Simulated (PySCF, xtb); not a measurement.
2-ethenoxypropane (C5H10O), SMILES C=COC(C)C. One conformer was computed; it need not be the lowest.

Harmonic wavenumbers (cm⁻¹) from xtb 6.7.1 with GFN2-xTB at its own minimum, in rising order: 76, 105, 169, 189, 232, 327, 406, 478, 497, 665, 816, 854, 926, 940, 970, 1001, 1010, 1139, 1156, 1168, 1202, 1303, 1314, 1334, 1381, 1394, 1407, 1473, 1485, 1487, 1498, 1704, 2837, 2992, 3034, 3044, 3046, 3051, 3052, 3054, 3136, 3172.

Question: What does PySCF with B3LYP-D3(BJ)/def2-SVP give at its own minimum? (The exact figures need the calculation; the answer reports its results.)

Answer: 71, 109, 209, 224, 272, 340, 433, 492, 509, 708, 824, 845, 908, 930, 946, 985, 1038, 1151, 1168, 1188, 1242, 1329, 1355, 1370, 1397, 1404, 1418, 1453, 1460, 1466, 1483, 1727, 2984, 3033, 3040, 3111, 3121, 3122, 3128, 3134, 3162, 3266. Paired by order, the mean absolute difference is 32 cm⁻¹ and the zero-point energies are 86.5 and 88.0 kcal/mol.
